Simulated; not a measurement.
Th3+, 87 electrons, occupied as [Rn] 7p1 (not the ground configuration).

All-electron calculation, non-relativistic Kohn-Sham, r2SCAN, spin-polarised, spherical densities, point nucleus; open shells are filled with parallel spins first (spin-orbit coupling, left out, can overturn this in heavy ions); meta-GGA in the generalised Kohn-Sham scheme; relativity is left out, which matters for an element this heavy. Program: a radial shooting solver on a logarithmic mesh with Libxc functionals.

Energy parts (Ry):
part                        energy
total                  -48725.0898
kinetic                 48715.1984
electron-nucleus      -115400.5497
Hartree                 18799.0620
exchange-correlation     -838.8004

Orbitals (lengths in bohr, moments of r in powers of bohr; r(max) is where P^2 peaks):
orbital  occ.  eigenvalue (Ry)   r(max)   <1/r>
1s up       1        -7062.265  0.01116   89.43
1s down     1        -7062.264  0.01116   89.43
2s up       1        -1222.743  0.06039   21.20
2s down     1        -1222.743  0.06039   21.20
2p up       3        -1181.554  0.04678   21.23
2p down     3        -1181.553  0.04678   21.23
3s up       1        -307.8793   0.1634   8.336
3s down     1        -307.8791   0.1634   8.336
3p up       3        -287.9007   0.1532   8.290
3p down     3        -287.9002   0.1532   8.290
3d up       5        -250.6403   0.1197   8.230
3d down     5        -250.6398   0.1197   8.230
4s up       1        -78.61825   0.3574   3.758
4s down     1        -78.61752   0.3574   3.758
4p up       3        -69.42516   0.3545   3.675
4p down     3        -69.42431   0.3545   3.675
4d up       5        -52.35513   0.3428   3.515
4d down     5        -52.35419   0.3428   3.515
4f up       7        -28.89499   0.2937   3.264
4f down     7        -28.89401   0.2937   3.264
5s up       1        -18.80713   0.7431   1.716
5s down     1        -18.80529   0.7432   1.716
5p up       3        -15.30743   0.7679   1.627
5p down     3        -15.30556   0.7679   1.627
5d up       5         -9.23834   0.8313   1.428
5d down     5         -9.23560   0.8313   1.428
6s up       1         -4.52643    1.585  0.7556
6s down     1         -4.52044    1.586  0.7535
6p up       3         -3.49221    1.720  0.6834
6p down     3         -3.48742    1.722  0.6826
7p up       1         -1.28837    3.940  0.2996

The highest occupied level is 7p up at -17.529 eV. Summed over all electrons, <r^2> = 69.93 bohr^2, which gives a Langevin (diamagnetic) susceptibility term of -55.4 x 10^-6 cm^3/mol. The density falls to 0.001 e/bohr^3 at r = 4.77 bohr. Virial ratio -V/T = 2.00020. The spin density at the nucleus is 0.5790 e/bohr^3 (1s -0.0332, 2s 0.0075, 3s 0.0170, 4s 0.0136, 5s 0.0724, 6s 0.5017). Spin moment in Bohr magnetons: 1.

Timing: the calculation behind this needed 0.22 s on one thread (processor not recorded).
